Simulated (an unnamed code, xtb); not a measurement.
One start, two levels: C2H10OSi2 (intended: SMILES C[C@@H]([SiH3])[SiH2]O), flat 2D drawing with 0.05 A of noise.

```xyz
15

C      1.1666    -0.2184    -0.3347
C     -0.3544    -0.1044     0.3884
Si     0.0171    -1.4698     1.4312
Si    -0.9320     1.1496    -0.6409
O     -1.2265     2.5142    -1.6408
H      1.5655    -1.1335     0.2938
H      1.0405     0.6018    -1.0519
H      2.2024    -0.2951    -0.7119
H     -1.5077    -0.2077     0.7983
H     -1.3290    -1.5759     2.0420
H      1.4463    -1.7316     0.9515
H      0.3992    -2.5881     2.2374
H      0.4601     1.2921    -1.2673
H     -2.2373     1.0714    -0.1027
H     -0.7108     2.6955    -2.3923
```
Charge 0, spin multiplicity 1.

With GFN2-xTB in xtb the first stationary point (minimum) lies 403.0 kcal/mol below the start; the intended bonds are there; point group C1.

**Question.** What does B3LYP (VWN5)/def2-TZVP, restricted as run in the unnamed code give from the same start?

**Answer.** The same connectivity: the first stationary point (minimum) lies 406.8 kcal/mol below the start; the intended bonds are there; point group C1.
Bond lengths (Å): C1–C2 1.547, C1–H6 1.094, C1–H7 1.093, C1–H8 1.093, C2–Si3 1.888, C2–Si4 1.879, C2–H9 1.099, Si3–H10 1.484, Si3–H11 1.485, Si3–H12 1.485, Si4–O5 1.658, Si4–H13 1.488, Si4–H14 1.479, O5–H15 0.960; angles (°): C2–C1–H6 111.5, C2–C1–H7 111.5, C2–C1–H8 111.8, H6–C1–H7 107.6, H6–C1–H8 107.2, H7–C1–H8 107.1, C1–C2–Si3 111.4, C1–C2–Si4 112.2, C1–C2–H9 108.9, Si3–C2–Si4 113.1, Si3–C2–H9 105.3, Si4–C2–H9 105.4, C2–Si3–H10 111.2, C2–Si3–H11 110.6 (the first ones only). B3LYP (VWN5): Another start of this set ends 0.23 kcal/mol lower at this level (same bonds; that end against this one: another conformation, O–Si–C–Si torsions 52° against 177°; C1). Bonds are judged by distance (1.2 times the sum of covalent radii, 1.32 for bridging hydrogen, 1.5 where pieces are held stiffly; atoms across a flat four-ring of two O, N, S or halogen bridges, and doubly bridged s-block atoms, are not joined).
